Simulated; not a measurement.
A made-up structure of CHBClF, singlet:

F1  (-1.024, -1.248, 1.792)
B2  (-0.357, -0.561, 0.728)
C3  (0.368, 0.183, -0.426)
Cl4  (-0.401, 1.804, -1.177)
H5  (1.414, -0.179, -0.916)
(Å)

It is relaxed with PBE-D4/def2-SVP and then PBE0-D4/def2-TZVP. Atoms count as bonded within 1.22 times the sum of their covalent radii (H–H: 0.88 Å). The end point is not checked to be a true minimum.

Task: Does its bonding change? (A judgement: the text doesn't fix the answer.)

Result: Computed: No: no bond forms or breaks.

Where it ends: The first stage lowers the energy by 1.30 eV in 6 steps. It ends as CHBClF ([F][B][CH][Cl]):
```
atom    x (Å)    y (Å)    z (Å)
  F1  -0.9155  -1.1132   1.5995
  B2  -0.3181  -0.5012   0.6496
  C3   0.3289   0.1632  -0.3807
 Cl4  -0.3583   1.6106  -1.0501
  H5   1.2630  -0.1594  -0.8182
```

Labels in which every atom is bracketed show which atoms are joined, not bond orders.

For scale, one of the runs: PBE0-D4/def2-TZVP relaxation, 136 basis functions, launched by `dft run in.yaml --threads 2 --pin off --events-out ev --progress --plain --max-ram 4352MiB`. The run took about 33 s on 2 CPU threads of an Arm Neoverse N1 (shared host).
